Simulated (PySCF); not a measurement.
Isomers of C7H17NSi, mass 143.113 u with the commonest isotopes. Method used: PBE0/pcSseg-1 in PySCF (dipole) on a GFN2-xTB geometry, gas phase. One conformer each, none proved a minimum here; rigid rotors.

Task: Order these by rotational constant B, smallest first.
A. `[CH3:1][C:2]([CH3:3])([CH3:4])[Si@@H:5]1[CH2:6][CH2:7][CH2:8][NH:9]1` with C2–Si5–C6–C7 -104°, Si5–C6–C7–C8 -33°, C6–C7–C8–N9 45°, C7–C8–N9–Si5 -37°
B. `[CH2:1]=[CH:2][CH2:3][C@@:4]([CH3:5])([NH:6][CH3:7])[SiH2:8][CH3:9]` with C1–C2–C3–C4 125°, C2–C3–C4–C5 73°, C3–C4–N6–C7 -56°, C3–C4–Si8–C9 -56°
C. `[CH3:1][N:2]([CH3:3])[SiH2:4][CH:5]1[CH2:6][CH2:7][CH2:8][CH2:9]1` with C1–N2–Si4–C5 42°, N2–Si4–C5–C6 58°, Si4–C5–C6–C7 162°, C5–C6–C7–C8 -22°, C6–C7–C8–C9 -4°, C7–C8–C9–C5 29°
D. `[CH3:1][CH2:2][C@H:3]1[CH2:4][Si@@H:5]([N:6]([CH3:7])[CH3:8])[CH2:9]1` with C1–C2–C3–C4 177°, C4–Si5–N6–C7 150°, C2–C3–C4–Si5 139°, C3–C4–Si5–N6 -125°, C4–Si5–C9–C3 13°, C2–C3–C9–Si5 -138°
E. `[CH2:1]=[CH:2][SiH2:3][C@@H:4]([CH3:5])[C@@H:6]([CH3:7])[CH2:8][NH2:9]` with C1–C2–Si3–C4 123°, C2–Si3–C4–C5 179°, Si3–C4–C6–C7 -48°, C4–C6–C8–N9 57°, C6–C8–N9–H 64° and -178°
F. `[CH3:1][CH2:2][CH2:3][SiH2:4][N:5]1[CH2:6][CH2:7][CH2:8][CH2:9]1` with C1–C2–C3–Si4 180°, C2–C3–Si4–N5 169°, C3–Si4–N5–C6 -176°, Si4–N5–C6–C7 -103°, N5–C6–C7–C8 -22°, C6–C7–C8–C9 -3°, C7–C8–C9–N5 28°
G. `[CH3:1][NH:2][C@@:3]([CH3:4])([SiH2:5][CH3:6])[CH:7]1[CH2:8][CH2:9]1` with C1–N2–C3–C4 60°, N2–C3–Si5–C6 179°, N2–C3–C7–C8 166°

Result: F (579.6 MHz), D (661.3 MHz), C (698.4 MHz), A (933.5 MHz), E (1050 MHz), B (1096 MHz), G (1161 MHz).

Task: Order these by rotational constant A, smallest first.
A. `[CH3:1][CH2:2][C@H:3]1[CH2:4][Si@@H:5]([N:6]([CH3:7])[CH3:8])[CH2:9]1` with C1–C2–C3–C4 177°, C4–Si5–N6–C7 150°, C2–C3–C4–Si5 139°, C3–C4–Si5–N6 -125°, C4–Si5–C9–C3 13°, C2–C3–C9–Si5 -138°
B. `[CH2:1]=[CH:2][CH2:3][C@@:4]([CH3:5])([NH:6][CH3:7])[SiH2:8][CH3:9]` with C1–C2–C3–C4 125°, C2–C3–C4–C5 73°, C3–C4–N6–C7 -56°, C3–C4–Si8–C9 -56°
C. `[CH3:1][NH:2][C@@:3]([CH3:4])([SiH2:5][CH3:6])[CH:7]1[CH2:8][CH2:9]1` with C1–N2–C3–C4 60°, N2–C3–Si5–C6 179°, N2–C3–C7–C8 166°
D. `[CH2:1]=[CH:2][SiH2:3][C@@H:4]([CH3:5])[C@@H:6]([CH3:7])[CH2:8][NH2:9]` with C1–C2–Si3–C4 123°, C2–Si3–C4–C5 179°, Si3–C4–C6–C7 -48°, C4–C6–C8–N9 57°, C6–C8–N9–H 64° and -178°
E. `[CH3:1][CH2:2][C@H:3]1[CH2:4][Si@H:5]([N:6]([CH3:7])[CH3:8])[CH2:9]1` with C1–C2–C3–C4 175°, C4–Si5–N6–C7 -152°, C2–C3–C4–Si5 106°, C3–C4–Si5–N6 123°, C4–Si5–C9–C3 -11°, C2–C3–C9–Si5 -105°
F. `[CH3:1][C:2]([CH3:3])([CH3:4])[Si@@H:5]1[CH2:6][CH2:7][CH2:8][NH:9]1` with C2–Si5–C6–C7 -104°, Si5–C6–C7–C8 -33°, C6–C7–C8–N9 45°, C7–C8–N9–Si5 -37°

Result: D (1388 MHz), B (1444 MHz), C (1612 MHz), F (2387 MHz), A (2978 MHz), E (3569 MHz).

Task: Order these by rotational constant C, largest first.
A. `[CH2:1]=[C:2]([CH3:3])[C@@:4]([CH3:5])([NH:6][CH3:7])[SiH2:8][CH3:9]` with C1–C2–C4–C5 -145°, C2–C4–N6–C7 -69°, C2–C4–Si8–C9 180°
B. `[CH3:1][NH:2][C@@:3]([CH3:4])([SiH2:5][CH3:6])[CH:7]1[CH2:8][CH2:9]1` with C1–N2–C3–C4 60°, N2–C3–Si5–C6 179°, N2–C3–C7–C8 166°
C. `[CH3:1][N:2]([CH3:3])[SiH2:4][CH:5]1[CH2:6][CH2:7][CH2:8][CH2:9]1` with C1–N2–Si4–C5 42°, N2–Si4–C5–C6 58°, Si4–C5–C6–C7 162°, C5–C6–C7–C8 -22°, C6–C7–C8–C9 -4°, C7–C8–C9–C5 29°
D. `[CH3:1][C:2]([CH3:3])([CH3:4])[Si@@H:5]1[CH2:6][CH2:7][CH2:8][NH:9]1` with C2–Si5–C6–C7 -104°, Si5–C6–C7–C8 -33°, C6–C7–C8–N9 45°, C7–C8–N9–Si5 -37°
E. `[CH3:1][CH2:2][CH2:3][SiH2:4][N:5]1[CH2:6][CH2:7][CH2:8][CH2:9]1` with C1–C2–C3–Si4 180°, C2–C3–Si4–N5 169°, C3–Si4–N5–C6 -176°, Si4–N5–C6–C7 -103°, N5–C6–C7–C8 -22°, C6–C7–C8–C9 -3°, C7–C8–C9–N5 28°
F. `[CH3:1][CH2:2][C@H:3]1[CH2:4][Si@H:5]([N:6]([CH3:7])[CH3:8])[CH2:9]1` with C1–C2–C3–C4 175°, C4–Si5–N6–C7 -152°, C2–C3–C4–Si5 106°, C3–C4–Si5–N6 123°, C4–Si5–C9–C3 -11°, C2–C3–C9–Si5 -105°
G. `[CH3:1][CH2:2][C@H:3]1[CH2:4][Si@@H:5]([N:6]([CH3:7])[CH3:8])[CH2:9]1` with C1–C2–C3–C4 177°, C4–Si5–N6–C7 150°, C2–C3–C4–Si5 139°, C3–C4–Si5–N6 -125°, C4–Si5–C9–C3 13°, C2–C3–C9–Si5 -138°

Result: A (887.4 MHz), D (862.4 MHz), B (826.7 MHz), C (631.5 MHz), G (618.5 MHz), F (594.2 MHz), E (540.0 MHz).

```
                       SMILES  point group  Ia (u·Å²)  Ib (u·Å²)  Ic (u·Å²)      κ  μa (D)  μb (D)  μc (D)
        CC(C)(C)[Si@@H]1CCCN1           C1     211.69     541.40     586.03  -0.91    0.51    0.39    0.06
     CN[C@@](C)([SiH2]C)C1CC1           C1     313.43     435.38     611.32  -0.15    0.51    1.13    0.23
    CC[C@H]1C[Si@@H](N(C)C)C1           C1     169.70     764.24     817.07  -0.96    0.87    0.13    0.27
     CC[C@H]1C[Si@H](N(C)C)C1           C1     141.62     774.61     850.57  -0.96    0.92    0.06    0.05
           CN(C)[SiH2]C1CCCC1           C1     166.77     723.59     800.25  -0.94    0.20    0.67    0.39
      C=CC[C@@](C)(NC)[SiH2]C           C1     350.01     461.29     580.67  -0.21    0.83    0.64    0.13
             CCC[SiH2]N1CCCC1           C1     140.02     871.89     935.85  -0.97    0.44    0.71    0.21
C=C[SiH2][C@@H](C)[C@@H](C)CN           C1     364.02     481.29     612.70  -0.20    1.08    1.66    0.61
    C=C(C)[C@@](C)(NC)[SiH2]C           C1     317.09     457.69     569.52  -0.39    0.47    0.20    0.44
```

Cost: 9 timed runs behind this (PBE0/pcSseg-1 NMR shielding; inputs of 26 atoms) took 52 s to 2.3 min of wall time each (median 1.9 min), on one thread of various Arm Neoverse processors. The hosts were shared with other jobs.
